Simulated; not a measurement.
Reactions of CH$_{5}$BFNO (`NB(O)CF`).

Gas-phase electronic energies from the program, PBE0-D4/def2-TZVP geometries. CCSD(T)/CBS is the MP2 limit (def2-TZVPP, def2-QZVPP) plus CCSD(T) − MP2 in def2-TZVPP, frozen cores. This one scheme is used for every species. Functionals use def2-TZVPP. def2 core potentials past Kr. For Cd, Mg outer-core shells are correlated without core-valence functions, which leaves a few kJ/mol of doubt a bond. Scalar relativity is left out up to krypton. Each species was taken in one conformer, which may not be the lowest.

| reaction | r2SCAN-D4 (kJ/mol) | PBE0-D4 (kJ/mol) | CCSD(T)/CBS(def2) (kJ/mol) |
| --- | --- | --- | --- |
| `NB(O)CF` + `NCF` → `NB(O)NCF` + `CF` | -74 | -72 | -75 |
| `NB(O)CF` + `F[Si]S` → `OB(F)CF` + `N[Si]S` | 7 | 8 | 11 |
| `NB(O)CF` + `[OH][Cd][F]` → `OB(O)CF` + `[NH2][Cd][F]` | 3 | 2 | 4 |
| `NB(O)CF` + `N[SiH2]C(F)[SiH3]` → `NB([SiH3])CF` + `N[SiH2]C(O)F` | 149 | 144 | 156 |
| `NB(O)CF` + `CNBO` → `CNBOCF` + `NBO` | 45 | 47 | 48 |
| `NB(O)CF` + `[SiH3][SiH3]` → `OB([SiH3])CF` + `N[SiH3]` | 100 | 102 | 94 |
| `NB(O)CF` + `C[SiH](F)C#N` → `N#CB(N)O` + `C[SiH](F)CF` | -2 | -2 | 3 |
| `NB(O)CF` + `C[S][MgH]` → `CSB(O)CF` + `[NH2][MgH]` | 101 | 105 | 101 |
| `NB(O)CF` + CH₃OH → `COB(N)O` + `CF` | -118 | -113 | -116 |
| `NB(O)CF` + `N[CH2][ZnH]` → `NCB(N)O` + `F[CH2][ZnH]` | -10 | -10 | -8 |

Largest T1 diagnostic: 0.017, for `[OH][Cd][F]`.

Wall times of runs on species here (4 to 13 atoms): PBE0-D4/def2-TZVPP single point (30 runs), 0.55 to 4.4 s each on 2 to 4 threads; CCSD(T)/def2-TZVPP single point (28 runs), 1.5 s to 7 min each on 2 to 4 threads, plus one NVIDIA H100 GPU for one of the runs. They ran on various AMD EPYC, Arm Neoverse and Intel Xeon processors (where recorded). Some hosts and some GPUs were shared, so the times are rough. The program was a development build.
